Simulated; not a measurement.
One start relaxed at several levels (unnamed code in def2-TZVP; the program runs unrestricted): CuH, multiplicity 3.

```xyz
2

Cu     0.0123    -0.0352    -0.8325
H     -0.0123     0.0352     0.8325
```
Charge 0, spin multiplicity 3.

Bonds are judged by distance (1.2 times the sum of covalent radii, 1.32 for bridging hydrogen, 1.5 where pieces are held stiffly; atoms across a flat four-ring of two O, N, S or halogen bridges, and doubly bridged s-block atoms, are not joined).

The multiplicity alone is fixed; the levels may sit in different spatial states. CCSD(T) was run as well and is left out as doubtful (T1 = 0.069).

| level | first stationary point | lowering from it (kcal/mol) | final structure | point group | Cu–H bonds (Å) | lowest mode (cm⁻¹) | rough cost (core-s, shared machine) |
|---|---|---|---|---|---|---|---|
| PBE | minimum | 0.0 | same bonds | C∞v | 1.627 | 1237 | 20 |
| r2SCAN | minimum | 0.0 | same bonds | C∞v | 1.582 | 1427 | 30 |
| B3LYP (VWN5) | minimum | 0.0 | same bonds | C∞v | 1.599 | 1377 | 20 |
| PBE0 | minimum | 0.0 | same bonds | C∞v | ? | ? | 20 |

Problem. Estimate the withheld PBE0 entries.

Solution. 
- PBE0, Cu–H bonds (Å): 1.575
- PBE0, lowest mode (cm⁻¹): 1496

PBE: At this level the state lies 57.1 kcal/mol above the end found at multiplicity 1.
PBE, B3LYP (VWN5), PBE0: At the end point <S²> = 2.00.
r2SCAN: At this level the state lies 51.1 kcal/mol above the end found at multiplicity 1.
r2SCAN: At the end point <S²> = 2.01.
B3LYP (VWN5): At this level the state lies 56.2 kcal/mol above the end found at multiplicity 1.
PBE0: At this level the state lies 53.9 kcal/mol above the end found at multiplicity 1.
